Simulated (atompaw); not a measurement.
**Cutoff test, Mg (Z = 12), PAW (atompaw)**

Mg (Z = 12), PAW, made with atompaw 4.2.0.5 (LDA (PW92), scalar-relativistic). Core [He] 2s2, reference 2p6 3s2 3p0. Waves: 3s (bound): rc 2.75 bohr; 3s channel at 1.8 Ry: rc 2.75 bohr; 2p (bound): rc 0.70 bohr; 3p (bound, empty): rc 1.20 bohr. Local part: bessel scheme, radius 2.00 bohr. Core correction: smooth core density matched at 1.95 bohr. Augmentation charge: gaussian compensation charge, radius 2.75 bohr; PAW radius 2.75 bohr; waves and projectors: custom polynom gramschmidtortho.

The pseudo-atom Hamiltonian at the reference potential is diagonalised in spherical Bessel functions j_l(qr) that vanish at 20 bohr, with q² up to the cutoff. All-electron valence levels (Ry): 3s -0.3515, 2p -3.4343, 3p -0.1010.

How do the lowest levels (Ry) of each channel move with the cutoff, and are there ghosts?

```tsv
cutoff (Ry)	s #1	p #1	p #2	d #1	d #2	f #1	Σ f·Δε (mRy)
8	-0.3514	-0.3438	0.0128	0.0551	0.1356	0.1093	18542.7
18	-0.3515	-1.1842	-0.0711	0.0551	0.1356	0.1093	13500.2
35	-0.3515	-2.1759	-0.0996	0.0551	0.1356	0.1093	7550.3
55	-0.3515	-2.8048	-0.1009	0.0551	0.1356	0.1093	3776.6
90	-0.3515	-3.3308	-0.1009	0.0551	0.1356	0.1093	620.7
140	-0.3515	-3.4311	-0.1010	0.0551	0.1356	0.1093	18.7
230	-0.3515	-3.4336	-0.1010	0.0551	0.1356	0.1093	4.0
400	-0.3515	-3.4342	-0.1010	0.0551	0.1356	0.1093	0.0
```

Result: no extra level below or beside the all-electron valence levels (s, p, d, f tested); 10 mRy is reached at 160 Ry and 1 mRy at 300 Ry.

Time and hardware: the atompaw run behind this took 3.1 s (wall time) on one thread (processor not recorded).
